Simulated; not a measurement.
All-electron atom: Sn+ in [Kr] 4d10 5s2 5p1. All-electron calculation, scalar-relativistic Kohn-Sham, PBE, spin-polarised, spherical densities, point nucleus; open shells are filled with parallel spins first (spin-orbit coupling, left out, can overturn this in heavy ions). Program: a radial shooting solver on a logarithmic mesh with Libxc functionals.

Local quantities along the radius. ELF = 1/(1 + alpha^2) is the electron localisation function; alpha = (tau - tau_W)/tau_unif compares the Pauli kinetic energy density with that of the uniform gas (summed over spins). tau is taken from the large components.

```
   r/bohr * ELF (the largest magnitude, 0.999, reaches the edge; | marks zero)
 0.002188 |                                                      *
  0.00299 |                                                      *
 0.004084 |                                                      *
  0.00558 |                                                      *
 0.007623 |                                                      *
  0.01041 |                                                      *
  0.01423 |                                                     *
  0.01944 |                                                  *
  0.02655 |                                       *
  0.03628 |                    *
  0.04956 |                  *
  0.06771 |                                 *
   0.0925 |                                         *
   0.1264 |                              *
   0.1726 |                *
   0.2358 |                                 *
   0.3222 |                                         *
   0.4402 |                   *
   0.6014 |               *
   0.8215 |                                         *
    1.122 |                                   *
    1.533 |                 *
    2.095 |                *
    2.862 |                              *
     3.91 |                        *
    5.341 |    *
    7.297 *
```

On this mesh the ELF has minima near r = 0.043, 0.17, 0.52, 1.8 bohr, which separate the shells, and maxima near 0.092 (0.76), 0.32 (0.76), 0.82 (0.75), 3.4 (0.57).

Time and hardware: the calculation behind this took 0.61 s of wall time on one thread of Intel Xeon Platinum 8259CL. The host was shared, so the time is rough.
